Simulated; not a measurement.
Consider the formal exchange of groups at a Te–C bond: `C[Te]/C=C/F` + `BC` → `CB[Te]C` + `C=CF`.

Gas-phase electronic energies from the program, PBE0-D4/def2-TZVP geometries. CBS: MP2 limit from def2 TZ/QZ plus the TZ coupled-cluster correction, frozen cores. This one scheme is used for every species. Functionals use def2-TZVPP. B3LYP here is the variant with VWN-RPA as its local correlation; programs differ in this. Elements past krypton have def2 core potentials. For Te outer-core shells are correlated without core-valence functions, which leaves a few kJ/mol of doubt a bond. One conformer a species, not always the lowest.

Is it downhill or uphill in electronic energy at CCSD(T)/CBS, and by how much? (Best estimate.)

Computed: Downhill: ΔE = -112.4 kJ/mol.

What do these levels give: ωB97X-V, ωB97M-V, PBE, B3LYP, MP2/def2-TZVPP, SCS-MP2/def2-TZVPP, CCSD/def2-TZVPP, CCSD(T)/def2-TZVPP, HF/def2-QZVPP, MP2/def2-QZVPP, HF/CBS(def2), MP2/CBS(def2)? (Best estimate.)

The calculation gave: ωB97X-V -106.1, ωB97M-V -107.5, PBE -116.6, B3LYP -108.3, MP2/def2-TZVPP -111.6, SCS-MP2/def2-TZVPP -105.5, CCSD/def2-TZVPP -110.7, CCSD(T)/def2-TZVPP -112.7, HF/def2-QZVPP -99.1, MP2/def2-QZVPP -111.1, HF/CBS(def2) -98.9, MP2/CBS(def2) -111.3 kJ/mol.

Largest T1 diagnostic among the species: 0.013.

In def2-TZVPP, CCSD(T) changes the Hartree–Fock value by −12.4 kJ/mol (the triples alone add −2.0 kJ/mol) and MP2 changes it by −11.4 kJ/mol.

Wall times of runs on species here (6 to 11 atoms): PBE0-D4/def2-TZVPP single point (4 runs), 1.1 to 2.9 s each; CCSD(T)/def2-TZVPP single point (4 runs), 7 s to 4.2 min each. They ran on 2 to 4 threads of Arm Neoverse V1 (where recorded). Some hosts were shared, so the times are rough. The program was a development build.
